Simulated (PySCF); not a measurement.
Atom-mapped SMILES (the numbers label the heavy atoms): `[CH3:1][C@@H:2]1[CH2:3][CH2:4][CH2:5][C@H:6]([CH3:7])[CH2:8]1`; H(Xn) means a hydrogen on atom n. Ha(C3), Ha(C4), Ha(C5), Ha(C8) are cis to C1 on the ring; Hb(C3), Hb(C4), Hb(C5), Hb(C8) are trans to C1 on the ring.

GIAO PBE0/pcSseg-1 shifts (PySCF, gas phase, non-relativistic, equivalent atoms averaged), each against references optimised in the same way as the molecule (TMS).

On the GFN2-xTB geometry: C8 47.4, C3/C5 38.6, C2/C6 36.8, C4 30.6, C1/C7 25.5, Ha(C4) 1.82, Hb(C3)/Hb(C5) 1.66, Hb(C8) 1.63, Hb(C4) 1.30, H(C2)/H(C6) 1.21, H(C1)/H(C7) 0.96, Ha(C3)/Ha(C5) 0.71, Ha(C8) 0.44 ppm.

What changes on the PBE0-D3(BJ)/def2-SVP geometry?

## Answers


| atoms | δ (ppm) | change |
| --- | --- | --- |
| C8 | 45.6 | -1.8 |
| C3/C5 | 36.7 | -1.9 |
| C2/C6 | 34.2 | -2.6 |
| C4 | 28.7 | -1.9 |
| C1/C7 | 24.7 | -0.8 |
| Ha(C4) | 1.64 | -0.18 |
| Hb(C3)/Hb(C5) | 1.46 | -0.20 |
| Hb(C8) | 1.43 | -0.20 |
| Hb(C4) | 1.23 | -0.07 |
| H(C2)/H(C6) | 1.08 | -0.13 |
| H(C1)/H(C7) | 0.91 | -0.05 |
| Ha(C3)/Ha(C5) | 0.62 | -0.09 |
| Ha(C8) | 0.33 | -0.11 |

Bonds between heavy atoms that differ most (equivalent bonds averaged): C1–C2 1.526 → 1.521 Å. Mean change of bonds to hydrogen: C–H +0.013 Å.

Cost: of two timed runs behind this (PBE0/pcSseg-1 NMR shielding; inputs of 24 atoms), the shorter took 44 s of wall time and the longer 76 s, on one thread (processor not recorded).
